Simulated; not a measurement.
Relaxation of a periodic cell of 20 atoms, B9CN9O (surface hBN monolayer, adsorbate CO), to a largest force component of 0.03 eV/Å in at most 60 steps.

The calculation used DFT PBEsol, scalar-relativistic, plane waves, PAW. Settings: cutoff 420 eV, k mesh 2x2x1, gaussian smearing 0.02 eV, no spin polarisation.

```xyz
20
Lattice="7.5300 0.0000 0.0000 -3.7650 6.5212 0.0000 0.0000 0.0000 13.0000" Properties=species:S:1:pos:R:3
B 0.000 0.000 1.000
N 1.255 0.725 1.000
B -1.255 2.174 1.000
N 0.000 2.898 1.000
B -2.510 4.347 1.000
N -1.255 5.072 1.000
B 2.510 0.000 1.000
N 3.765 0.725 1.000
B 1.255 2.174 1.000
N 2.510 2.898 1.000
B 0.000 4.347 1.000
N 1.255 5.072 1.000
B 5.020 0.000 1.000
N 6.275 0.725 1.000
B 3.765 2.174 1.000
N 5.020 2.898 1.000
B 2.510 4.347 1.000
N 3.765 5.072 1.000
C 3.765 2.174 2.640
O 1.255 2.657 2.460
```

Question: Where does it end, and by what steps?

Answer: The forces met the threshold. The force dipped under the threshold on the way, but the program's further checks kept it going. Limits of this set-up: slab without dipole correction, no dispersion correction for a molecule that may bind weakly. After 38 steps the energy has fallen by 11.235 eV; O20 moved furthest, 2.47 Å. Parted: B9–O20, B15–C19. Joined: C19–O20.

```tsv
step	energy less start (eV)	largest force component (eV/Å)	accepted
0	0.0000	3.951	yes
2	-3.3748	4.271	yes
4	-7.5261	4.099	yes
6	-8.3121	3.329	yes
8	-9.8144	3.884	yes
10	-10.8309	1.176	yes
12	-11.1241	0.633	yes
14	-11.2201	0.377	yes
16	-11.2262	0.092	yes
18	-11.2318	0.051	yes
20	-11.2324	0.013	yes
22	-11.2327	0.094	yes
24	-11.2331	0.060	yes
26	-11.2335	0.230	yes
28	-11.2338	0.003	yes
30	-11.2342	0.023	yes
32	-11.2338	0.301	no
34	-11.2344	0.154	yes
36	-11.2345	0.109	yes
38	-11.2346	0.002	yes
```

```xyz
20
Lattice="7.5300 0.0000 0.0000 -3.7650 6.5212 0.0000 0.0000 0.0000 13.0000" Properties=species:S:1:pos:R:3
B -0.025 0.050 0.807
N 1.231 0.775 0.807
B -1.280 2.224 0.804
N -0.024 2.949 0.804
B -2.534 4.397 0.804
N -1.279 5.122 0.805
B 2.486 0.050 0.806
N 3.741 0.775 0.808
B 1.230 2.224 0.805
N 2.486 2.949 0.807
B -0.024 4.398 0.805
N 1.231 5.122 0.807
B 4.996 0.051 0.807
N 6.251 0.775 0.806
B 3.742 2.225 0.808
N 4.996 2.949 0.799
B 2.486 4.398 0.807
N 3.741 5.122 0.806
C 3.205 2.141 4.050
O 2.251 1.782 4.546
```

Whether the end is a true minimum wasn't checked by a vibrational analysis.

Time of the run: 6.2 min on 1 thread of Intel(R) Xeon(R) Platinum 8259CL CPU @ 2.50GHz (Skylake/Cascade Lake), on a shared host, peak memory 0.79 GiB.
